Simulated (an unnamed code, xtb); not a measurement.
**Isomers of C3H8OSi in order of energy**

7 gas-phase structures of C3H8OSi, from a drawn sample of its isomers (lower ones may exist). Each was relaxed with GFN2-xTB; where two conformers were screened, the lower at r2SCAN-D4/def2-SVP is listed:

A. `C[C@@H]1C[SiH2]O1`, a singlet
B. `C=C[Si@H](C)O`, a singlet
C. `C/C=C/O[SiH3]`, a singlet
D. `O[SiH2]C1CC1`, a singlet
E. `C=C(C)[SiH2]O`, a singlet
F. `C=C[SiH2]OC`, a singlet
G. `C=CCO[SiH3]`, a singlet

Problem. Make a reasoned guess at their ranking by r2SCAN-D4/def2-SVP single-point energy.

Solution. Calculated order at r2SCAN-D4/def2-SVP: B (0.0), E (9.0), D (12.2), A (12.6), C (21.8), F (23.3), G (29.7) kcal/mol. Less than 1 kcal/mol parts D and A, so the order within that pair means little.

Energies above the lowest of each column, in kcal/mol; the last columns are at B3LYP/def2-SVP geometries and were run for some of them only (a dash: not run or not comparable):

```
structure  GFN2-xTB  HF/STO-3G  r2SCAN-D4/def2-SVP  B3LYP/def2-SVP  CCSD(T)/def2-SVP + ΔMP2/def2-TZVPP
        B      21.2       17.9                 0.0             0.0                                 0.0
        E      10.7       27.8                 9.0             8.0                                 9.3
        D       6.7       23.1                12.2            14.3                                   –
        A       2.8        0.0                12.6            13.9                                17.3
        C       0.0       28.2                21.8               –                                   –
        F      20.2       29.8                23.3               –                                   –
        G       9.6       38.6                29.7               –                                   –
```

CCSD(T)/def2-SVP + ΔMP2/def2-TZVPP puts B lowest of those it was run on; GFN2-xTB picks C, HF/STO-3G picks A. Flexible structures stand in one conformer each, not always the lowest. Frequencies (GFN2-xTB) were run for A, B, E alone. The ΔMP2 step shifts differences by up to 4.2 kcal/mol, which makes them less sure. ΔMP2 is the change of the MP2 energy from the smaller to the larger basis.

Over these structures GFN2-xTB departs from r2SCAN-D4/def2-SVP by 10.2 kcal/mol on average once a common shift is removed. The r2SCAN-D4/def2-SVP energy: about 2.2 s on a shared host (unnamed code).

Hardware for the timed runs behind this: 2 threads of Arm Neoverse V1. The machines were shared, and the unnamed code was a development build.
